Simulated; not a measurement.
Two members of one family (Series CpHfX3), computed with an electronic-structure code in the gas phase; def2 core potentials for Hf, no spin–orbit coupling. The two geometries come from different levels. Binding counts from free atoms in the multiplicity of their measured ground term, without zero-point energy. Names give formal oxidation states. A dash marks a value that wasn't run or was left out as unsound. The structures are stationary points that may keep the symmetry of their start. Remarks come from the PBE and PBE0 runs and from stability tests at other levels; not every state was tested. HOMO above LUMO (over both spins in singlets and doublets, within one spin in higher multiplets; at PBE or PBE0), or a gap under 0.15 eV within one spin, warns that the state may not be the lowest or that an electron is smeared out.

First: HfCp(SMe)3 (singlet, charge 0, r2SCAN-D4/def2-SVP geometry).

```xyz
26

Hf   -0.659   -0.064   -0.050
C     1.749   -0.794    0.256
C     1.513    0.253    1.186
C     1.292    1.451    0.450
C     1.385    1.144   -0.933
C     1.662   -0.247   -1.052
H     1.946   -1.838    0.505
H     1.515    0.160    2.272
H     1.080    2.432    0.880
H     1.265    1.843   -1.759
H     1.785   -0.792   -1.989
S    -1.934    0.296    2.004
C    -1.072   -0.554    3.381
H    -1.835   -0.858    4.111
H    -0.369    0.132    3.876
H    -0.540   -1.453    3.040
S    -1.240   -2.385   -0.550
C    -0.109   -3.114   -1.791
H    -0.116   -2.532   -2.723
H    -0.467   -4.129   -2.010
H     0.918   -3.180   -1.402
S    -1.993    1.214   -1.650
C    -1.505    2.977   -1.524
H    -2.410    3.584   -1.676
H    -0.778    3.226   -2.312
H    -1.085    3.226   -0.538
```

```
              level  HOMO (eV)  LUMO (eV)  gap (eV)  vertical IE (eV)  vertical triplet (eV)  binding per atom (eV)
    PBE-D4/def2-SVP      -5.50      -2.17      3.33                 –                      –                   4.48
   PBE-D4/def2-TZVP      -5.53      -2.21      3.32              7.69                   3.26                   4.45
revPBE-D4/def2-TZVP      -5.47      -2.12      3.35                 –                      –                   4.35
   PBE0-D4/def2-SVP      -6.63      -1.46      5.17                 –                      –                   4.41
  PBE0-D4/def2-TZVP      -6.61      -1.45      5.17              8.08                   3.60                   4.38
```

Metal–donor distances: 5 × C 2.52 to 2.53 Å, 3 × S 2.44 Å. Remarks: gap within one spin near zero at PBE or PBE0 (+1 doublet), gap within one spin near zero at PBE or PBE0 (triplet).

Second: HfCp(NMe2)3 (singlet, charge 0, PBE-D4/def2-SVP geometry).

```xyz
38

Hf   -0.118    0.067   -0.264
C    -1.575   -0.295   -2.333
C    -0.256   -0.108   -2.842
C     0.128    1.239   -2.580
C    -0.958    1.889   -1.916
C    -2.012    0.942   -1.766
H    -2.165   -1.221   -2.380
H     0.358   -0.866   -3.344
H     1.087    1.694   -2.855
H    -0.976    2.934   -1.581
H    -2.989    1.127   -1.304
N     1.011    1.534    0.676
C     1.149    1.438    2.123
C     1.708    2.699    0.172
H     2.219    1.329    2.431
H     0.594    0.563    2.517
H     0.759    2.349    2.643
H     1.619    2.787   -0.927
H     1.319    3.649    0.621
H     2.800    2.664    0.413
N     1.151   -1.567   -0.307
C     0.758   -2.803   -0.950
C     2.523   -1.603    0.160
H     1.387   -3.042   -1.846
H    -0.300   -2.767   -1.287
H     0.842   -3.678   -0.257
H     2.791   -0.651    0.661
H     2.691   -2.433    0.891
H     3.250   -1.764   -0.675
N    -1.475   -0.500    1.199
C    -2.458    0.459    1.661
C    -1.631   -1.796    1.826
H    -3.509    0.157    1.420
H    -2.289    1.459    1.205
H    -2.410    0.601    2.770
H    -0.849   -2.498    1.475
H    -1.547   -1.730    2.940
H    -2.628   -2.259    1.612
```

**Question.** Estimate how these quantities change from the first to the second (second minus first).

**Answer.** 
| level | Δ HOMO (eV) | Δ LUMO (eV) | Δ gap (eV) | Δ vertical IE (eV) | Δ vertical triplet (eV) | Δ binding per atom (eV) |
| --- | --- | --- | --- | --- | --- | --- |
| PBE-D4/def2-SVP | 1.11 | 1.26 | 0.15 | – | – | -0.03 |
| PBE-D4/def2-TZVP | 1.04 | 1.20 | 0.16 | -1.06 | 0.28 | -0.05 |
| revPBE-D4/def2-TZVP | 1.04 | 1.21 | 0.17 | – | – | -0.04 |
| PBE0-D4/def2-SVP | 1.05 | 1.38 | 0.33 | – | – | -0.04 |
| PBE0-D4/def2-TZVP | 0.98 | 1.30 | 0.32 | -1.08 | 0.40 | -0.05 |

Metal–donor distances: 5 × C 2.56 to 2.61 Å, 3 × N 2.07 to 2.08 Å.

Wall times: revPBE-D4/def2-TZVP single point (2 runs, 26 to 38 atoms), 3.1 to 3.5 s each; PBE-D4/def2-SVP single point (2 runs, 26 to 38 atoms), 2.7 to 4.8 s each; PBE0-D4/def2-SVP single point (2 runs, 26 to 38 atoms), 2.6 to 8 s each; PBE-D4/def2-TZVP single point (7 runs, 26 to 38 atoms), 3.6 to 12 s each; PBE0-D4/def2-TZVP single point (7 runs, 26 to 38 atoms), 5 to 16 s each; PBE-D4/def2-SVP relaxation (38 atoms), 28 s; r2SCAN-D4/def2-SVP relaxation (26 atoms), 1.9 min. They ran on one NVIDIA H100 GPU, with 2 threads of AMD EPYC 7R13. Launch command of the longest: `dft run in.yaml --threads 2 --pin off --events-out ev --progress --plain --max-ram 31744MiB --backend cuda --devices 0, --max-vram 18GiB`. Each time covers all that its run computed. The hosts and some GPUs were shared, so the times are rough. The program was a development build.
